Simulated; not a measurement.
Reactions of `C[Si](O)(O)F`.

Calculated with an electronic-structure code (gas phase, PBE0-D4/def2-TZVP geometries, no zero-point term in ΔE). CBS: MP2 limit from def2 TZ/QZ plus the TZ coupled-cluster correction, frozen cores. Small cases extrapolate CCSD(T) itself. DFT in def2-TZVPP. For Br outer-core shells are correlated without core-valence functions, which leaves a few kJ/mol of doubt a bond. Scalar relativity is left out up to krypton. One conformer a species, not always the lowest.

```csv
reaction,r2SCAN-D4 (kcal/mol),CCSD/CBS(def2) (kcal/mol),CCSD(T)/CBS(def2) (kcal/mol)
`C[Si](O)(O)F` + `F[CH2][AlH][SiH3]` → `C[Si](O)(O)[SiH3]` + `F[CH2][AlH][F]`,1.0,1.0,0.5
`C[Si](O)(O)F` + `BS[SiH2]BC` → `B[Si](O)(O)F` + `CB[SiH2]SC`,47.3,44.7,45.5
`C[Si](O)(O)F` + `C[SiH](O)O[SiH3]` → `C[SiH](O)O[Si](C)(O)O` + `F[SiH3]`,1.8,1.6,1.4
`C[Si](O)(O)F` + HCl → `O[Si](O)(F)Cl` + CH₄,-23.4,-22.8,-22.7
`C[Si](O)(O)F` + H₂ → `C[SiH](O)F` + H₂O,26.3,23.9,24.3
`C[Si](O)(O)F` + `CC(=N)[SiH3]` → `C/N=C(\C)[SiH3]` + `O[SiH](O)F`,20.2,19.7,19.5
`C[Si](O)(O)F` + `FB(Br)Br` → `C[Si](O)(O)Br` + `FB(F)Br`,-4.7,-3.9,-3.7
`C[Si](O)(O)F` + H₂ → `O[SiH](O)F` + CH₄,-2.5,-4.2,-3.3
`C[Si](O)(O)F` + SiH₄ → `O[Si](O)(F)[SiH3]` + CH₄,3.4,4.6,4.2
`C[Si](O)(O)F` + `C=CC(=C)O` → `C=C[Si](C)(O)F` + `C=C(O)O`,35.8,37.2,37.2
```

Largest T1 diagnostic: 0.014, for `BS[SiH2]BC`.

Extrapolated directly: `C[Si](O)(O)F` + HCl → `O[Si](O)(F)Cl` + CH₄; `C[Si](O)(O)F` + H₂ → `O[SiH](O)F` + CH₄.

Wall-clock times of runs on species here: PBE0-D4/def2-TZVP vibrational analysis (19 runs), 0.15 s to 4.3 min each. They ran on 2 to 4 threads of various AMD EPYC, Arm Neoverse and Intel Xeon processors (where recorded), plus one NVIDIA H100 GPU for 2 of the runs. Some shared hosts and GPUs; development build.
